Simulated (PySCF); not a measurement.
Ranking problems on computed properties.

Species are written as SMILES; each is one conformer at its optimised geometry, gas phase, non-relativistic unless stated; the electronic structure was computed with PySCF and density fitting.

The conformers computed, where there is a choice (atom-mapped SMILES and torsion angles):
- `[CH2:1]=[CH:2][CH2:3][SiH2:4][C:5]([SiH3:6])([SiH3:7])[C:8]#[N:9]`: C1–C2–C3–Si4 106°, C2–C3–Si4–C5 176°, C3–Si4–C5–Si6 58°
- `[CH3:1][O:2][c:3]1[cH+:4][c:5]1[CH2:6][F:7]`: C1–O2–C3–C4 180°, C4–C5–C6–F7 180°
- `[CH2:1]=[CH:2][C@@H:3]([F:4])[c:5]1[n:6][cH:7][cH:8][s:9]1`: C1–C2–C3–F4 -11°, C2–C3–C5–N6 93°
- `[CH3:1][C:2]([CH3:3])([CH3:4])[C@H:5]1[CH:6]=[CH:7][CH:8]=[CH:9][CH2:10]1`: C1–C2–C5–C6 -54°
- `[CH2:1]=[CH:2][CH2:3]/[C:4](=[CH:5]/[CH2:6][CH3:7])[C:8](=[CH2:9])[CH3:10]`: C1–C2–C3–C4 126°, C2–C3–C4–C5 89°, C4–C5–C6–C7 -115°, C3–C4–C8–C9 -107°
- `[CH2:1]=[CH:2][C@@:3]1([C:4](=[O:5])[Cl:6])[CH2:7][C@@H:8]1[C:9]([F:10])([F:11])[F:12]`: C1–C2–C3–C4 113°, C2–C3–C4–O5 160°, C7–C8–C9–F10 123°
- `[CH2:1]=[C:2]([CH3:3])[PH:4](=[S:5])[C:6](=[CH2:7])[CH3:8]`: C1–C2–P4–S5 13°, C2–P4–C6–C7 39°
- `[N:1]#[C:2][C@H:3]1[CH2:4][C@@H:5]([SiH2:6][SiH2:7][SiH3:8])[CH2:9]1`: C4–C5–Si6–Si7 163°, C5–Si6–Si7–Si8 161°
- `[CH2:1]=[CH:2][P:3]([CH:4]=[CH2:5])[CH2:6][S:7][CH3:8]`: C1–C2–P3–C4 36°, C2–P3–C4–C5 -132°, C2–P3–C6–S7 70°, P3–C6–S7–C8 166°
- `[CH3:1]/[CH:2]=[CH:3]/[P:4]1(=[S:5])[CH2:6][CH2:7][CH2:8]1`: C2–C3–P4–S5 91°

The conformers of `C1CC([C@]23CC[C@H](C2)C3)C1` and `CC1=CC[P@](C)(=S)C1` aren't listed.

(1) Rank by HOMO energy, lowest first (PBE0/pcSseg-1 at GFN2-xTB geometries).
A. `C=C[C@@H](F)C1=NC=CS1`
B. `[cH+]1c(c1CF)OC`
C. `CC(C)(C)[C@H]1C=CC=CC1`
D. `C(C[SiH2]C(C#N)([SiH3])[SiH3])=C`

(2) Rank by HOMO–LUMO gap, lowest first (PBE0/pcSseg-1 at GFN2-xTB geometries).
A. `CC1=CC[P@](C)(=S)C1`
B. `C=C(C)[PH](=S)C(=C)C`
C. `O=C([C@]1(C=C)C[C@@H]1C(F)(F)F)Cl`
D. `C=CC/C(=C/CC)C(=C)C`
E. `C1CC([C@]23CC[C@H](C2)C3)C1`

(3) By how much do the two ends of that ranking differ?

(4) Rank by dipole moment, highest first (PBE0/pcSseg-1 at GFN2-xTB geometries).
A. `CC(C)(C)[C@H]1C=CC=CC1`
B. `C=CC[SiH2]C([SiH3])([SiH3])C#N`
C. `C/C=C/P1(=S)CCC1`
D. `N#C[C@H]1C[C@@H]([SiH2][SiH2][SiH3])C1`
E. `C=C[C@@]1(C(=O)Cl)C[C@@H]1C(F)(F)F`
F. `C=CP(C=C)CSC`
G. `C=C[C@@H](F)c1nccs1`
H. `C=CC/C(=C/CC)C(=C)C`

(5) By how much do the two ends of that ranking differ?

(6) Rank by smallest rotational constant, lowest first (GFN2-xTB).
A. `FC(F)(F)[C@H]1C[C@]1(C(=O)Cl)C=C`
B. `COc1[cH+]c1CF`
C. `C=C(C)[PH](=S)C(=C)C`
D. `N#C[C@H]1C[C@@H]([SiH2][SiH2][SiH3])C1`
E. `C/C=C/P1(=S)CCC1`
F. `C=CC/C(=C/CC)C(=C)C`

## Answers

(1) B (-14.38 eV), D (-7.41 eV), A (-7.26 eV), C (-6.12 eV).

(2) B (5.67 eV), A (6.34 eV), C (6.69 eV), D (6.83 eV), E (9.34 eV).

(3) By 3.67 eV, between `C1CC([C@]23CC[C@H](C2)C3)C1` and `C=C(C)[PH](=S)C(=C)C`.

(4) C (5.02 D), E (4.45 D), D (4.18 D), B (3.53 D), F (2.49 D), G (1.60 D), A (0.51 D), H (0.31 D).

(5) By 4.71 D, between `C/C=C/P1(=S)CCC1` and `C=CC/C(=C/CC)C(=C)C`.

(6) D (0.377 GHz), A (0.551 GHz), F (0.658 GHz), E (0.785 GHz), C (0.881 GHz), B (1.407 GHz).

Timing: 12 timed runs behind this (PBE0/pcSseg-1 NMR shielding; inputs of 13 to 26 atoms) took 14 s to 3.8 min of wall time each (median 60 s), on one thread of various Arm Neoverse and Intel Xeon processors (where recorded). Some hosts were shared with other jobs.
